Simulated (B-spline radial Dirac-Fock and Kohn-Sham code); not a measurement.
## Photoabsorption cross section of Fe²⁵⁺ by shell

System: Fe²⁵⁺, configuration 1s1.

Input file task.json (cfg lists n, l and occupation; rrms is the nuclear radius in fm):

```json
{"items": [{
  "Z": 26,
  "q": 25,
  "cfg": [[1, 0, 1]],
  "A": 56,
  "rrms": 3.7377,
  "do": ["binding", "quiet", "photo"],
  "hv": [114.0, 300, 497.0, 600, 967.0, 1000, 1253.6, 4000, 6380.0, 17800.0, 30000, 33500.0, 40000, 48400.0, 57200.0, 80000]
}]}
```

Launch: `python xray_run.py task.json out`

Method: relativistic photoionisation of the one electron in the potential of the finite nucleus, all multipoles. Computed with a radial finite-basis atomic code.

Computed thresholds (eV): K 9277.8.

```
photon energy (eV)  total (b)  K (%)
             17800       1521  100.0
             30000      336.8  100.0
             33500      243.3  100.0
             40000      143.6  100.0
             48400      80.98  100.0
             57200      48.82  100.0
             80000      17.51  100.0
```

Q: With what power of the photon energy does the total fall between 57200 and 80000 eV?

A: As E^-3.06. The non-relativistic Born limit for an s electron far above threshold is E^-3.5; near threshold and at relativistic energies the fall is slower.
